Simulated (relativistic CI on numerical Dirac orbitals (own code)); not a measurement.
**Line list: Electric-dipole lines, Rn65+**

Calculated at this level of theory: Dirac-Coulomb-Breit CI, orbitals from a KLI potential per configuration, QED by a radiative potential, unscaled Slater integrals (own radial code, finite nucleus).

CI space (outside the closed core [Ne]): 3s2 3p6 3d3, 3s2 3p5 3d4, 3s 3p6 3d4, 3s2 3p6 3d2 4s, 3s2 3p6 3d2 4p, 3s2 3p6 3d2 4d, 3s2 3p5 3d3 4s, 3s2 3p6 3d2 4f, 3s2 3p5 3d3 4p, 3s 3p6 3d3 4s, 3s2 3p6 3d 4s 4p, 3p6 3d5, 3p5 3d6, 3p5 3d5 4s, 3s2 3p6 3d 4s2, 3s2 3p6 4s2 4p, 3s2 3p6 4s2 4d, 3p6 3d4 4s, 3p5 3d4 4s2. Double excitations out of closed p, d and f shells are left out; levels of such configurations are missing from the list, as are those of other unlisted configurations, and high levels can miss mixing partners. These lack a partner that the ground configuration has and come out too high: 3s2 3p5 3d3 4p.

```tsv
λ vac (Å)	Lower	Upper	A (s⁻¹)	gf	Branching (%)
11.059	3s2 3p6 3d3 2G_7/2 [5]	3s2 3p5 3d4 2D°_5/2 [145]	9.61e+12	1.06e+00	41.0
11.062	3s2 3p6 3d3 4F_5/2 [2]	3s2 3p5 3d4 4P°_3/2 [143]	6.52e+12	4.79e-01	29.6
11.130	3s2 3p6 3d3 2H_9/2 [4]	3s2 3p5 3d4 2F°_7/2 [144]	1.50e+13	2.23e+00	65.5
11.137	3s2 3p6 3d3 4P_3/2 [3]	3s2 3p5 3d4 4P°_3/2 [143]	6.72e+12	5.00e-01	30.5
11.173	3s2 3p6 3d3 4F_9/2 [9]	3s2 3p5 3d4 4D°_7/2 [165]	7.80e+12	1.17e+00	43.9
11.190	3s2 3p6 3d3 4F_7/2 [8]	3s2 3p5 3d4 2F°_5/2 [161]	1.04e+13	1.17e+00	63.1
11.194	3s2 3p6 3d3 4F_7/2 [8]	3s2 3p5 3d4 2G°_9/2 [160]	4.57e+12	8.58e-01	31.2
11.217	3s2 3p6 3d3 4F_9/2 [9]	3s2 3p5 3d4 2H°_11/2 [162]	4.07e+12	9.21e-01	22.4
11.219	3s2 3p6 3d3 2H_11/2 [11]	3s2 3p5 3d4 2G°_9/2 [166]	1.28e+13	2.42e+00	96.9
11.252	3s2 3p6 3d3 4F_9/2 [9]	3s2 3p5 3d4 2G°_9/2 [160]	6.01e+12	1.14e+00	41.2
11.276	3s2 3p6 3d3 2F_5/2 [15]	3s2 3p5 3d4 2P°_3/2 [169]	1.39e+13	1.06e+00	77.5
11.290	3s2 3p6 3d3 2F_7/2 [14]	3s2 3p5 3d4 2F°_7/2 [168]	1.09e+13	1.67e+00	66.6
11.293	3s2 3p6 3d3 4P_5/2 [13]	3s2 3p5 3d4 4D°_7/2 [165]	8.95e+12	1.37e+00	50.3
11.294	3s2 3p6 3d3 2D_3/2 [16]	3s2 3p5 3d4 2D°_3/2 [171]	1.64e+13	1.26e+00	94.2
11.317	3s2 3p6 3d3 2D_3/2 [1]	3s2 3p5 3d4 4D°_1/2 [137]	2.01e+13	7.72e-01	99.8
11.330	3s2 3p6 3d3 2H_11/2 [11]	3s2 3p5 3d4 2H°_11/2 [162]	1.41e+13	3.25e+00	77.5
11.332	3s2 3p6 3d3 2G_9/2 [18]	3s2 3p5 3d4 2G°_9/2 [197]	8.72e+12	1.68e+00	99.8
11.335	3s2 3p6 3d3 4F_9/2 [9]	3s2 3p5 3d4 4D°_7/2 [159]	7.03e+12	1.08e+00	59.9
11.339	3s2 3p6 3d3 2G_9/2 [18]	3s2 3p5 3d4 2F°_7/2 [196]	1.22e+13	1.88e+00	93.6
11.392	3s2 3p6 3d3 2D_5/2 [7]	3s2 3p5 3d4 2D°_5/2 [145]	1.04e+13	1.21e+00	44.4
11.404	3s2 3p6 3d3 2G_9/2 [18]	3s2 3p5 3d4 2H°_11/2 [195]	1.02e+13	2.39e+00	99.7
11.417	3s2 3p6 3d3 4F_5/2 [2]	3s2 3p5 3d4 2G°_7/2 [142]	3.13e+12	4.90e-01	33.7
11.479	3s2 3p6 3d3 2D_5/2 [7]	3s2 3p5 3d4 2F°_7/2 [144]	4.44e+12	7.02e-01	19.4
11.549	3s2 3p6 3d3 4F_5/2 [2]	3s2 3p5 3d4 4D°_3/2 [139]	7.42e+12	5.94e-01	73.3
11.549	3s2 3p6 3d3 2G_7/2 [5]	3s2 3p5 3d4 2G°_7/2 [142]	5.48e+12	8.77e-01	59.0
11.578	3s2 3p6 3d3 2H_9/2 [4]	3s2 3p5 3d4 2H°_9/2 [140]	7.79e+12	1.56e+00	83.9
12.391	3s2 3p5 3d4 4G°_11/2 [26]	3s 3p6 3d4 4F_9/2 [182]	1.04e+13	2.39e+00	59.6
21.957	3s2 3p6 3d3 4F_5/2 [2]	3s2 3p5 3d4 4F°_5/2 [73]	1.91e+12	8.27e-01	75.6
21.957	3s2 3p6 3d3 2H_11/2 [11]	3s2 3p5 3d4 2G°_9/2 [121]	2.83e+12	2.04e+00	94.1
21.976	3s2 3p6 3d3 2D_5/2 [7]	3s2 3p5 3d4 2P°_3/2 [84]	2.70e+12	7.82e-01	96.7
22.049	3s2 3p6 3d3 2G_9/2 [18]	3s2 3p5 3d4 2F°_7/2 [133]	2.76e+12	1.61e+00	88.5
22.055	3s2 3p6 3d3 2D_3/2 [1]	3s2 3p5 3d4 2D°_3/2 [35]	2.97e+12	8.68e-01	99.4
22.068	3s2 3p6 3d3 2H_9/2 [4]	3s2 3p5 3d4 2F°_7/2 [79]	1.34e+12	7.80e-01	98.3
22.131	3s2 3p6 3d3 4P_3/2 [3]	3s2 3p5 3d4 4D°_3/2 [74]	1.72e+12	5.05e-01	57.5
22.207	3s2 3p6 3d3 4F_5/2 [2]	3s2 3p5 3d4 4D°_3/2 [69]	2.00e+12	5.92e-01	81.9
22.222	3s2 3p6 3d3 2G_7/2 [5]	3s2 3p5 3d4 2F°_5/2 [77]	2.20e+12	9.78e-01	82.4
22.222	3s2 3p6 3d3 2H_9/2 [4]	3s2 3p5 3d4 2H°_9/2 [76]	2.67e+12	1.98e+00	85.8
22.276	3s2 3p6 3d3 2D_5/2 [7]	3s2 3p5 3d4 2D°_5/2 [83]	2.65e+12	1.18e+00	84.2
22.313	3s2 3p6 3d3 2G_7/2 [5]	3s2 3p5 3d4 2G°_7/2 [75]	2.36e+12	1.41e+00	79.5
22.423	3s2 3p6 3d3 2D_3/2 [1]	3s2 3p5 3d4 2F°_5/2 [34]	2.56e+12	1.16e+00	99.1
22.594	3s2 3p6 3d3 4F_9/2 [9]	3s2 3p5 3d4 2H°_9/2 [109]	2.12e+12	1.62e+00	87.5
22.772	3s2 3p6 3d3 2H_11/2 [11]	3s2 3p5 3d4 2H°_11/2 [113]	2.07e+12	1.93e+00	90.9
23.025	3s2 3p6 3d3 2H_9/2 [4]	3s2 3p5 3d4 2H°_11/2 [67]	6.06e+11	5.78e-01	98.7
23.245	3s2 3p6 3d3 4F_5/2 [2]	3s2 3p5 3d4 4G°_7/2 [58]	7.78e+11	5.04e-01	89.8
23.415	3s2 3p6 3d3 2G_9/2 [18]	3s2 3p5 3d4 4F°_9/2 [131]	1.41e+12	1.16e+00	98.2
```

Terms are leading LS components. Brackets give the number of a level in order of energy, since labels repeat. The list gives strong lines, with weight on those to low levels, without lines whose two gauges differ by over a factor of 2.5, among the lowest 200 of 2277 levels, so that lines to higher ones, which can be the strongest, are missing. Levels whose partners in the same complex of configurations lie outside the list can be far off, and so can their lines. Rates are taken at the computed energies, electric ones in the length gauge.

At this charge energies of transitions that change n are usually good to better than 1 %, and those within a shell (Δn = 0) to a few per cent.

LS names give the leading component of a level, which can be under half, so a name can repeat, a term be missing and a line seem to break the LS rules.

Run time: the run behind this took 0.97 s of wall time on one thread of Intel Xeon 6975P-C (Granite Rapids). The host was shared with other jobs, which can slow a run.
